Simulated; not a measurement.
The numbers below are computed, except where a source is named.
Species: neutral platinum. Configuration: [Xe] 4f14 5d9 6s1. Level of theory: scalar-relativistic Kohn-Sham, SCAN, spin-polarised, spherical densities, finite nucleus; open shells are filled with parallel spins first (spin-orbit coupling, left out, can overturn this in heavy ions); meta-GGA in the generalised Kohn-Sham scheme; Fermi nuclear charge, rms radius 5.427 fm (a radial shooting solver on a logarithmic mesh with Libxc functionals).

X-ray form factor f0, the Fourier transform of the density (f0(0) = 78):

| sin(theta)/lambda (1/angstrom) | f0 (electrons) |
|---|---|
| 0.05 | 76.921 |
| 0.1 | 74.083 |
| 0.15 | 70.305 |
| 0.2 | 66.254 |
| 0.25 | 62.287 |
| 0.3 | 58.546 |
| 0.4 | 51.893 |
| 0.5 | 46.295 |
| 0.6 | 41.563 |
| 0.8 | 33.903 |
| 1 | 27.894 |
| 1.25 | 22.299 |
| 1.5 | 18.579 |
| 2 | 14.524 |

Cost: the calculation behind this needed 0.29 s (wall time) on one thread (processor not recorded).
